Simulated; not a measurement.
Kinetic energies: the exact non-interacting value of the Kohn-Sham orbitals and orbital-free approximations, as 100 (|E| - |E exact|)/|E exact|, negative where the magnitude is too small. Species: Ag+ [Kr] 4d10; Ra [Rn] 7s2. All-electron calculation, non-relativistic Kohn-Sham, exchange-only PBE, spin-polarised, spherical densities, point nucleus. Program: a radial shooting solver on a logarithmic mesh with Libxc functionals. Every spin shell is full or empty, so the densities are truly spherical. Functionals are evaluated on that one density, not self-consistently.

functional           Ag+       Ra
exact (hartree)  5196.86  23092.7
Thomas-Fermi       -5.39    -4.46
von Weizsacker    -57.59   -65.72
TF + vW           +37.02   +29.82
TF + vW/9          -0.68    -0.65
TF + vW/5          +3.09    +2.39
LC94               +0.07    +0.04
APBEK              +0.13    +0.06
revAPBEK           +0.31    +0.19
Perdew 92          -0.67    -0.64
PG1               +15.46   +11.96
DePristo-Kress     -0.08    -0.19
Ernzerhof          -0.39    -0.45

Cost: of two timed runs behind this, the shorter needed 0.23 s of wall time and the longer 0.31 s, on one thread (processor not recorded).
